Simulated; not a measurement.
Reactions of `C[NH][GaH][CH2]F`.

Program: an electronic-structure code. Geometries: PBE0-D4/def2-TZVP. ΔE: electronic, gas phase. CCSD(T)/CBS adds triple-zeta CCSD(T) − MP2 to the extrapolated MP2 energy (def2 sets, frozen cores). Functionals use def2-TZVPP. B3LYP here is the variant with VWN-RPA as its local correlation; programs differ in this. Elements past krypton have def2 core potentials. For Ga, Se, Y outer-core shells are correlated without core-valence functions, which leaves a few kJ/mol of doubt a bond. Scalar relativity is left out up to krypton. One conformer a species, not always the lowest.

```tsv
reaction	CCSD(T)/CBS(def2) (kJ/mol)
`C[NH][GaH][CH2]F` + `[CH3][Y]([OH])[F]` → `C[O][Y]([CH3])[F]` + `[NH2][GaH][CH2]F`	16
`C[NH][GaH][CH2]F` + `NC=[Se]` → `CNC=[Se]` + `[NH2][GaH][CH2]F`	-26
`C[NH][GaH][CH2]F` + `C1CO1` → `FCC1CO1` + `C[NH][GaH2]`	?
`C[NH][GaH][CH2]F` + `[NH2][ZnH]` → `FC[NH][ZnH]` + `C[NH][GaH2]`	4
```

**Question.** Fill in the missing values. (Best estimate.)

**Answer.** The calculation gave: `C[NH][GaH][CH2]F` + `C1CO1` → `FCC1CO1` + `C[NH][GaH2]`: -8.9 kJ/mol.

Largest T1 diagnostic: 0.017, for `NC=[Se]`.

Wall times of runs on species here (5 to 12 atoms): PBE0-D4/def2-TZVPP single point (11 runs), 1.3 to 9.5 s each; PBE0-D4/def2-TZVP vibrational analysis (8 runs), 15 s to 5.5 min each. They ran on 2 to 4 threads of various Arm Neoverse and Intel Xeon processors (where recorded). Some hosts were shared, and the program was a development build.
